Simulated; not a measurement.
Reactions of C3H8Ge (`C[CH](C)[GeH]`).

Gas-phase electronic energies from the program, PBE0-D4/def2-TZVP geometries. CCSD(T)/CBS adds triple-zeta CCSD(T) − MP2 to the extrapolated MP2 energy (def2 sets, frozen cores). This one scheme is used for every species, atoms too. DFT in def2-TZVPP. Open shells (•) are unrestricted, without spin–orbit coupling. Spin–orbit coupling would lower the free atoms: a little for C; clearly for Ge. Bonds to As, Br, Ge are less sure, by a few kJ/mol each and by 10 to 20 or more in all where they break to atoms, as the def2 sets lack core-valence functions. Scalar relativity is left out up to krypton. Each species was taken in one conformer, which may not be the lowest.

| reaction | CCSD(T)/CBS(def2) (kJ/mol) |
| --- | --- |
| `C[CH](C)[GeH]` → `C=C[CH2][GeH3]` | -34 |
| `C[CH](C)[GeH]` + H₂ → `[GeH2]` + `CCC` | ? |
| `C[CH](C)[GeH]` → `C[CH]1[CH2][GeH2]1` | 7 |
| `C[CH](C)[GeH]` → `[CH2]` (triplet) + `C[CH2][GeH]` | 436 |
| `C[CH](C)[GeH]` + `C=COC=O` → `C=COC(C)=O` + `C[CH2][GeH]` | ? |
| `C[CH](C)[GeH]` + `O[SiH3]` → `[SiH3][O][GeH]` + `CCC` | ? |
| `C[CH](C)[GeH]` + HBr → `[GeH][Br]` + `CCC` | -151 |
| `C[CH](C)[GeH]` + `N1[SiH2][AsH]1` → `C[As]1N[SiH2]1` + `C[CH2][GeH]` | -15 |
| `C[CH](C)[GeH]` → 3 C• + Ge• + 8 H• | 4323 |
| `C[CH](C)[GeH]` → `C1[CH2][GeH2][CH2]1` | -46 |

(1) Fill in the missing values. (Best estimate.)

Largest T1 diagnostic: 0.015, for `C=COC=O`.

## Answers

(1) Computed: `C[CH](C)[GeH]` + H₂ → `[GeH2]` + `CCC`: -31.7 kJ/mol; `C[CH](C)[GeH]` + `C=COC=O` → `C=COC(C)=O` + `C[CH2][GeH]`: -41.0 kJ/mol; `C[CH](C)[GeH]` + `O[SiH3]` → `[SiH3][O][GeH]` + `CCC`: -110.5 kJ/mol.

Wall times of runs on species here (2 to 12 atoms): PBE0-D4/def2-TZVPP single point (17 runs), 0.05 to 4.1 s each; PBE0-D4/def2-TZVP relaxation (17 runs), 0.15 to 68 s each; CCSD(T)/def2-TZVPP single point (17 runs), 0.1 s to 5.3 min each; PBE0-D4/def2-TZVP vibrational analysis (15 runs), 0.15 s to 3.3 min each. They ran on 2 to 4 threads of various AMD EPYC, Arm Neoverse and Intel Xeon processors (where recorded). Some hosts were shared, and the program was a development build.
